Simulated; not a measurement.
Values are calculated unless marked as measured or tabulated.
Species: the einsteinium ion Es59+. Configuration: [Kr] 4d4. Level of theory: scalar-relativistic Kohn-Sham, LDA (Slater exchange, VWN5 correlation), spin-polarised, spherical densities, finite nucleus; open shells are filled with parallel spins first (spin-orbit coupling, left out, can overturn this in heavy ions); Fermi nuclear charge, rms radius 5.85 fm (estimated from 0.836 A^(1/3) + 0.57 fm) (a radial shooting solver on a logarithmic mesh with Libxc functionals).

Normalised radial functions P(r) = r R(r), r in bohr:

```
   r/bohr * 3d up (the largest magnitude, 2.94, reaches the edge; | marks zero)
 0.001663 *
 0.001875 *
 0.002114 *
 0.002384 *
 0.002666 *
 0.003006 *
 0.003389 *
 0.003821 *
 0.004309 *
 0.004819 *
 0.005434 *
 0.006127 *
 0.006908 *
 0.007788 |*
 0.008711 |*
 0.009822 |*
  0.01107 |*
  0.01249 | *
  0.01408 |  *
  0.01575 |  *
  0.01775 |   *
  0.02002 |     *
  0.02257 |      *
  0.02545 |         *
  0.02869 |           *
  0.03209 |              *
  0.03618 |                  *
   0.0408 |                      *
    0.046 |                           *
  0.05186 |                                *
  0.05801 |                                     *
  0.06541 |                                          *
  0.07375 |                                               *
  0.08315 |                                                   *
  0.09375 |                                                     *
   0.1049 |                                                      *
   0.1182 |                                                     *
   0.1333 |                                                 *
   0.1503 |                                            *
   0.1695 |                                     *
   0.1895 |                              *
   0.2137 |                      *
    0.241 |               *
   0.2717 |         *
   0.3063 |     *
   0.3454 |  *
   0.3863 | *
   0.4356 |*
   0.4911 *
   0.5537 *
   0.6243 *
   0.6983 *
   0.7873 *
   0.8877 *
```

3d up: eigenvalue -7681.6 eV, 0 radial nodes, <r> = 0.124 bohr, 90 % of the charge inside 0.191 bohr.

Timing: the run behind this took 0.2 s of wall time on one thread (processor not recorded).
